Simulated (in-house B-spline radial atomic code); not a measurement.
Inner levels of darmstadtium as electrons are removed. A shift is the extra binding of the orbital against the neutral atom ([Rn] 5f14 6d9 7s1). The density at the nucleus is averaged over the nuclear charge. Computed with a radial B-spline atomic code at the basis-set limit: Dirac-Hartree-Fock, average of the configuration, finite nuclei.

| ion | configuration | shift of 2p1/2 (eV) | shift of 3s1/2 (eV) | shift of 2p3/2 (eV) | radius of 2p1/2 (bohr) | radius of 3s1/2 (bohr) | radius of 2p3/2 (bohr) | Σ<r²> (bohr²) | change of density at nucleus (bohr⁻³) |
| --- | --- | --- | --- | --- | --- | --- | --- | --- | --- |
| Ds81+ | [Ar] 3d10 4s1 | 6075.32 | 5690.46 | 6016.03 | 0.032497 | 0.10831 | 0.045393 | 0.32222 | -205129 |
| Ds82+ | [Ar] 3d10 | 6235.38 | 5822.26 | 6170.01 | 0.032488 | 0.10824 | 0.04538 | 0.26921 | -372692 |
| Ds83+ | [Ar] 3d9 | 6509.47 | 6031.46 | 6437.17 | 0.032474 | 0.10794 | 0.045344 | 0.25386 | -362604 |
| Ds84+ | [Ar] 3d8 | 6785.94 | 6242 | 6706.52 | 0.03246 | 0.10764 | 0.045309 | 0.23881 | -352378 |
| Ds85+ | [Ar] 3d7 | 7064.79 | 6453.88 | 6978.07 | 0.032446 | 0.10735 | 0.045272 | 0.22406 | -342012 |
| Ds86+ | [Ar] 3d6 | 7346.02 | 6667.1 | 7251.81 | 0.032431 | 0.10705 | 0.045235 | 0.20959 | -331508 |
| Ds87+ | [Ar] 3d5 | 7629.63 | 6881.64 | 7527.75 | 0.032417 | 0.10675 | 0.045198 | 0.1954 | -320864 |
| Ds88+ | [Ar] 3d4 | 7915.62 | 7097.53 | 7805.87 | 0.032401 | 0.10645 | 0.045159 | 0.18149 | -310081 |
| Ds89+ | [Ar] 3d3 | 8203.98 | 7314.74 | 8086.17 | 0.032386 | 0.10615 | 0.045121 | 0.16784 | -299157 |
| Ds90+ | [Ar] 3d2 | ? | ? | ? | ? | ? | ? | ? | ? |
| Ds91+ | [Ar] 3d1 | ? | ? | ? | ? | ? | ? | ? | ? |
| Ds92+ | [Ne] 3s2 3p6 | 9083.33 | 7974.37 | 8940.19 | 0.032337 | 0.10526 | 0.045001 | 0.12844 | -265538 |
| Ds93+ | [Ne] 3s2 3p5 | ? | ? | ? | ? | ? | ? | ? | ? |
| Ds94+ | [Ne] 3s2 3p4 | 9679.29 | 8379.38 | 9501.17 | 0.032308 | 0.10473 | 0.044949 | 0.098787 | -309823 |
| Ds95+ | [Ne] 3s2 3p3 | 9980.08 | 8583.34 | 9784.12 | 0.032283 | 0.10446 | 0.044903 | 0.084261 | -332533 |

Q: Fill in the row of Ds90+.

A: shift of 2p1/2 (eV): 8494.72; shift of 3s1/2 (eV): 7533.29; shift of 2p3/2 (eV): 8368.66; radius of 2p1/2 (bohr): 0.03237; radius of 3s1/2 (bohr): 0.10586; radius of 2p3/2 (bohr): 0.045081; Σ<r²> (bohr²): 0.15445; change of density at nucleus (bohr⁻³): -288092.

Q: Fill in the row of Ds91+.

A: shift of 2p1/2 (eV): 8787.84; shift of 3s1/2 (eV): 7753.17; shift of 2p3/2 (eV): 8653.33; radius of 2p1/2 (bohr): 0.032354; radius of 3s1/2 (bohr): 0.10556; radius of 2p3/2 (bohr): 0.045042; Σ<r²> (bohr²): 0.14132; change of density at nucleus (bohr⁻³): -276886.

Q: Fill in the row of Ds93+.

A: shift of 2p1/2 (eV): 9380.37; shift of 3s1/2 (eV): 8176.39; shift of 2p3/2 (eV): 9219.84; radius of 2p1/2 (bohr): 0.032333; radius of 3s1/2 (bohr): 0.10499; radius of 2p3/2 (bohr): 0.044994; Σ<r²> (bohr²): 0.11351; change of density at nucleus (bohr⁻³): -287493.

Run times: 16 timed runs behind this took 0.33 to 2.3 s of wall time each (median 0.48 s), on one thread (processor not recorded).
